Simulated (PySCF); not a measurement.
Job file and geometry (Å, from GFN2-xTB) of an NMR shielding run on `CC(=O)Oc1cn[se]n1`, C4H4N2O2Se, PySCF, GIAO PBE0/pcSseg-1 NMR shielding, non-relativistic, gas phase; density fitting, a coarse starting grid and PySCF grid level 2 are the driver's defaults:

```
$ OMP_NUM_THREADS=1 python probes_run.py task.json out

{"job": {"kind": "nmr", "xc": "PBE0", "basis": "pcSseg-1"}, "charge": 0, "multiplicity": 1}
C     -2.500320    -0.061598     0.029673
C     -1.076735     0.037868     0.489425
O     -0.693580     0.371855     1.570963
O     -0.236865    -0.304210    -0.526760
C      1.105645    -0.325316    -0.274353
C      1.964718     0.786748    -0.478188
N      3.220762     0.555739    -0.218561
Se     3.404478    -1.115035     0.323744
N      1.686829    -1.416812     0.149964
H     -2.626475     0.491062    -0.897876
H     -2.737498    -1.105520    -0.164514
H     -3.160422     0.329356     0.797790
H      1.645073     1.756351    -0.819036
```

Question: Write the output of this run.

Answer: 
```
coarse grid: 58544 points
cycle   1  E = -2815.0855383596  dE =  9.259e-01  |g| = 1.174e+00  |ddm| = 3.805e+00
cycle   2  E = -2814.7089159603  dE =  3.766e-01  |g| = 1.781e+00  |ddm| = 1.919e+00
cycle   3  E = -2815.2403316022  dE = -5.314e-01  |g| = 4.114e-01  |ddm| = 1.458e+00
cycle   4  E = -2815.2673221005  dE = -2.699e-02  |g| = 1.469e-01  |ddm| = 3.443e-01
cycle   5  E = -2815.2708047292  dE = -3.483e-03  |g| = 3.768e-02  |ddm| = 1.227e-01
cycle   6  E = -2815.2710968202  dE = -2.921e-04  |g| = 1.186e-02  |ddm| = 3.917e-02
cycle   7  E = -2815.2711271965  dE = -3.038e-05  |g| = 5.094e-03  |ddm| = 1.339e-02
cycle   8  E = -2815.2711320551  dE = -4.859e-06  |g| = 1.279e-03  |ddm| = 4.313e-03
final grid: 123800 points
cycle   9  E = -2815.2711983711  dE =  1.200e-06  |g| = 2.693e-03  |ddm| = 2.899e-03
cycle  10  E = -2815.2711914612  dE =  6.910e-06  |g| = 6.185e-03  |ddm| = 6.192e-03
cycle  11  E = -2815.2711999128  dE = -8.452e-06  |g| = 4.155e-04  |ddm| = 4.518e-03
cycle  12  E = -2815.2711999519  dE = -3.912e-08  |g| = 6.525e-05  |ddm| = 3.503e-04
cycle  13  E = -2815.2711999527  dE = -8.167e-10  |g| = 1.508e-05  |ddm| = 5.052e-05
converged SCF energy = -2815.2711999527

GIAO shielding tensors (ppm)
atom      isotropic    diamagn.    paramagn.     s11        s22        s33       span
  0 C      163.704     249.760     -86.056    143.535    153.976    193.601     50.066
  1 C       10.980     249.738    -238.758    -99.766     64.407     68.299    168.065
  2 O     -133.364     402.942    -536.306   -424.149   -238.820    262.878    687.027
  3 O       86.626     405.552    -318.925    -31.937     68.511    223.304    255.241
  4 C       22.913     243.772    -220.858    -55.222     57.909     66.053    121.275
  5 C       35.869     251.832    -215.963    -45.738     30.029    123.317    169.055
  6 N     -178.430     329.298    -507.728   -515.618   -224.091    204.420    720.038
  7 Se     498.542    2997.693   -2499.151    -97.666    723.916    869.376    967.042
  8 N     -131.404     324.248    -455.652   -418.532   -175.229    199.549    618.081
  9 H       29.190      29.035       0.156     25.500     28.387     33.684      8.184
 10 H       29.081      28.202       0.879     25.416     28.045     33.782      8.367
 11 H       29.615      27.426       2.189     25.761     27.671     35.414      9.653
 12 H       23.217      30.290      -7.073     20.237     24.001     25.412      5.175
```

Relativistic effects, spin–orbit coupling among them, are left out; they matter for Se and for the light atoms bonded to it.

Size and cost of the density-fitted run: 197 basis functions, 30 s wall time on 1 thread of an Intel Xeon Platinum 8488C, shared host; peak memory 0.92 GiB.
